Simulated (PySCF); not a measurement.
Ground-state electric properties of a mixed set of molecules.

All values: CAM-B3LYP/def2-SVPD (PySCF) at PBE0-D3(BJ)/def2-SVP geometries, gas phase, one conformer each. Core orbitals are frozen in the response; Δα² is half the sum of the squared differences of the principal polarisabilities. The calculation is non-relativistic, for germanium too.

**Question.** Rank by polarisability anisotropy Δα, highest first.
A. `[CH3:1][Si@:2]([NH2:3])([SiH3:4])[O:5][SiH3:6]` with C1–Si2–N3–H -167° and 37°, C1–Si2–O5–Si6 -120°
B. `[CH3:1][NH:2][Si@H:3]([SiH3:4])[O:5][SiH3:6]` with C1–N2–Si3–Si4 45°, N2–Si3–O5–Si6 -31°
C. `F[C@H]1CS1`
D. `C[SiH2]C#[C][GeH3]`
E. `[F:1][CH2:2][c:3]1[cH:4][cH:5][c:6]([Cl:7])[o:8]1` with F1–C2–C3–C4 -100°
F. `[CH3:1][O:2][C:3](=[O:4])[CH:5]1[CH:6]=[CH:7][CH:8]=[CH:9]1` with C1–O2–C3–O4 -1°, O2–C3–C5–C6 -54°

**Answer.** D (7.68 Å³), E (6.22 Å³), F (5.49 Å³), B (2.59 Å³), A (2.37 Å³), C (1.65 Å³).

**Question.** Rank by HOMO energy, highest first.
A. `COC(=O)C1C=CC=C1`
B. `C[Si@](N)([SiH3])O[SiH3]`
C. `FCc1ccc(Cl)o1`
D. `F[C@H]1CS1`
E. `C[SiH2]C#[C][GeH3]`

**Answer.** A (-7.86 eV), C (-8.16 eV), D (-8.51 eV), B (-8.86 eV), E (-9.23 eV).

**Question.** Rank by dipole moment, highest first.
A. `[F:1][CH2:2][c:3]1[cH:4][cH:5][c:6]([Cl:7])[o:8]1` with F1–C2–C3–C4 -100°
B. `C[SiH2]C#[C][GeH3]`
C. `[CH3:1][Si@:2]([NH2:3])([SiH3:4])[O:5][SiH3:6]` with C1–Si2–N3–H -167° and 37°, C1–Si2–O5–Si6 -120°
D. `F[C@H]1CS1`
E. `[CH3:1][O:2][C:3](=[O:4])[CH:5]1[CH:6]=[CH:7][CH:8]=[CH:9]1` with C1–O2–C3–O4 -1°, O2–C3–C5–C6 -54°

**Answer.** A (2.59 D), D (2.02 D), E (1.86 D), C (1.71 D), B (0.70 D).

All values together:

| SMILES | formula | μ (D) | HOMO (eV) | LUMO (eV) | α (Å³) | Δα (Å³) | electrons | α per electron (Å³) | ΔSCF removal energy (eV) |
| --- | --- | --- | --- | --- | --- | --- | --- | --- | --- |
| FCc1ccc(Cl)o1 | C5H4ClFO | 2.59 | -8.16 | 0.45 | 11.25 | 6.22 | 68 | 0.165 | – |
| C[SiH2]C#[C][GeH3] | C3H8GeSi | 0.70 | -9.23 | 0.61 | 14.24 | 7.68 | 72 | 0.198 | – |
| F[C@H]1CS1 | C2H3FS | 2.02 | -8.51 | 0.70 | 6.54 | 1.65 | 40 | 0.163 | 9.62 |
| COC(=O)C1C=CC=C1 | C7H8O2 | 1.86 | -7.86 | 0.21 | 12.61 | 5.49 | 66 | 0.191 | – |
| CN[Si@H]([SiH3])O[SiH3] | CH11NOSi3 | 1.82 | -8.42 | 0.80 | 15.79 | 2.59 | 74 | 0.213 | 9.05 |
| C[Si@](N)([SiH3])O[SiH3] | CH11NOSi3 | 1.71 | -8.86 | 0.80 | 15.70 | 2.37 | 74 | 0.212 | 9.49 |

Conformers: `[F:1][CH2:2][c:3]1[cH:4][cH:5][c:6]([Cl:7])[o:8]1` with F1–C2–C3–C4 -100°; `[CH3:1][O:2][C:3](=[O:4])[CH:5]1[CH:6]=[CH:7][CH:8]=[CH:9]1` with C1–O2–C3–O4 -1°, O2–C3–C5–C6 -54°; `[CH3:1][NH:2][Si@H:3]([SiH3:4])[O:5][SiH3:6]` with C1–N2–Si3–Si4 45°, N2–Si3–O5–Si6 -31°; `[CH3:1][Si@:2]([NH2:3])([SiH3:4])[O:5][SiH3:6]` with C1–Si2–N3–H -167° and 37°, C1–Si2–O5–Si6 -120°.

A dash marks a removal energy that wasn't run or isn't settled.

**Question.** How closely does the mean polarisability follow the number of electrons in this set?

**Answer.** The correlation coefficient is 0.95; α per electron runs from 0.163 to 0.213 Å³.

Run times: 6 timed runs behind this (TDDFT CAM-B3LYP/def2-SVPD; inputs of 7 to 17 atoms) took 7.8 s to 3.2 min of wall time each (median 1.8 min), on one thread of Arm Neoverse N1 (where recorded). Some hosts were shared, so the times are rough.
